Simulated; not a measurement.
**Worked example: the barrier**

An elementary step of CH8OSSi, closed shell (CH₆OSi ([CH3][O][SiH3]) + H₂S → CH₆OSSi ([CH3][O][SiH2][SH]) + H₂; bonds formed: Si1–S8, H2–H7; bonds broken: Si1–H2, H7–S8). “Start” is the structure reached by relaxing down from the saddle towards the reactants; PBE0-D4/def2-TZVP structures. The saddle:

```
12
angstrom
Si 0.3123 0.6422 0.1193
H 1.3854 0.2688 -1.1330
O -0.7527 -0.1262 -0.8890
C -1.8729 -0.8651 -0.4671
H 0.2500 2.1033 -0.0675
H -0.1248 0.0746 1.4221
H 2.0212 0.4877 -0.4372
S 2.5665 0.9563 1.1199
H -2.7912 -0.3120 -0.6850
H -1.8432 -1.0727 0.6099
H -1.9010 -1.8153 -1.0060
H 2.7505 -0.3418 1.4137
```

Program: an electronic-structure code. Basis: def2-TZVPP and def2-QZVPP. Cores are frozen in the correlated methods.

Energies in eV:

| quantity | saddle | start |
| --- | --- | --- |
| Hartree–Fock, triple zeta (X = 3) | -21873.77021 | -21876.55722 |
| Hartree–Fock, quadruple zeta (X = 4) | -21874.50397 | -21877.28513 |
| MP2 correlation, X = 3 | -20.98046 | -20.13142 |
| MP2 correlation, X = 4 | -22.56447 | -21.67291 |
| CCSD(T) correlation, X = 3 | -23.28889 | -22.53617 |

(1) Work out the barrier at the basis limit: extrapolate Hartree–Fock as E(X) = E∞ + A exp(−7.88 √X) and the MP2 correlation as E(X) = E∞ + B X^−2.97 (the exponents that Neese and Valeev fitted for def2-TZVPP and QZVPP), then add CCSD(T) − MP2 in triple zeta.

T1 diagnostic: at most 0.013.

Answers

(1) Each step is linear, so take the differences first (saddle − start): Hartree–Fock 2.78701 (X = 3) and 2.78116 (X = 4); MP2 correlation -0.84904 and -0.89156; CCSD(T) correlation -0.75272.
Two points give E∞ = E(4) + w [E(4) − E(3)], with w = 1/(exp(7.88 (2 − √3)) − 1) = 0.1377 for Hartree–Fock and w = 1/((4/3)^2.97 − 1) = 0.7407 for the correlation.
Hartree–Fock: 2.78116 + 0.1377 × (-0.00585) = 2.7804 eV.
MP2 correlation: -0.89156 + 0.7407 × (-0.04252) = -0.9231 eV.
CCSD(T) − MP2: -0.75272 − (-0.84904) = 0.0963 eV.
Sum: 2.7804 + (-0.9231) + 0.0963 = 1.9536 eV, or 45.05 kcal/mol. Plain CCSD(T) in triple zeta gives 2.0343 eV, so the larger basis shifts the result by -0.0807 eV.

Labels in which every atom is bracketed show which atoms are joined, not bond orders.

For scale, one of the runs: CCSD(T)/def2-TZVPP, 258 basis functions (an equivalent command: `dft run in.yaml --threads 4`). Time: 57 s of wall clock on 4 CPU threads; the host was shared. Peak host memory: 5.7 GiB.
